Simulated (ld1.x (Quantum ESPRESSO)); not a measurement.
**Building the TM potential for Fm (PBE, scalar-relativistic).**

fermium (Fm), norm-conserving Troullier–Martins (Kleinman–Bylander form), made with ld1.x (Quantum ESPRESSO) 7.5 (PBE, scalar-relativistic). Core [Rn], reference 5f12 6d0 7s1 7p0 (charge +1). Waves: 7s (bound): rc 2.60 bohr; 6d (bound, empty): rc 3.35 bohr; 5f (bound): rc 0.90 bohr; 7p (bound, empty): rc 4.20 bohr. Local part: the p channel. Core correction: Bessel-smoothed model core, default radius (core density twice the valence density).

(1) Estimate the cutoffs (Ry, on a coarse ladder) from which the occupation-weighted sum of valence levels, in a spherical-Bessel basis at the reference potential, stays within 10 and 1 mRy of its value at 400 Ry.

(2) What does a ghost test show?

(3) Which valence shell sets the plane-wave cutoff?

Results:

(1) 260 Ry and over 300 Ry.

(2) No extra level below or beside the all-electron valence levels (s, d, f, p tested).

(3) 5f: its level needs 230 Ry to come within 1 mRy, against 18 Ry for 7s.

Its largest configuration-test error is -1663 meV (5f11 6d0 7s0 7p0), which is poor. 1 of 7 tests not solved or not reliable. Not counted: 5f10 6d0 7s0 7p0 (solver errors, printed error -6.5 eV).

Time and hardware: the calculation behind this took 6.2 s on one thread (processor not recorded).
